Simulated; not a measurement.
Reactions of C₄H₈O₃ (`COCCOC=O`).

Gas-phase electronic energies from the program, PBE0-D4/def2-TZVP geometries. CCSD(T)/CBS adds triple-zeta CCSD(T) − MP2 to the extrapolated MP2 energy (def2 sets, frozen cores). This one scheme is used for every species. DFT in def2-TZVPP. One conformer a species, not always the lowest.

```csv
reaction,CCSD(T)/CBS(def2) (kJ/mol)
`COCCOC=O` + `N=C=N` → `COCN=C=N` + `COC=O`,21
`COCCOC=O` + H₂ → `CCOC` + `O=CO`,-97
`COCCOC=O` + CH₃OH → `COCOC=O` + dimethyl ether,27
`COCCOC=O` + `[SiH3]P` → `COC[SiH2]P` + `COC=O`,-8
`COCCOC=O` + NH₃ → `NCOC=O` + dimethyl ether,25
`COCCOC=O` + ethanol → `CCOC=O` + `COCCO`,-13
`COCCOC=O` + HCl → `COCCCl` + `O=CO`,?
`COCCOC=O` + `N#CO` → `N#COC=O` + `COCCO`,?
```

Problem. Fill in the missing values. (Best estimate.)

Solution. The program gave: `COCCOC=O` + HCl → `COCCCl` + `O=CO`: -11.3 kJ/mol; `COCCOC=O` + `N#CO` → `N#COC=O` + `COCCO`: +38.1 kJ/mol.

Largest T1 diagnostic: 0.017, for `N=C=N`.

Wall-clock times of runs on species here: PBE0-D4/def2-TZVP vibrational analysis (15 runs), 0.15 s to 5.2 min each. They ran on 2 to 4 threads of various AMD EPYC and Arm Neoverse processors (where recorded). Some shared hosts; development build.
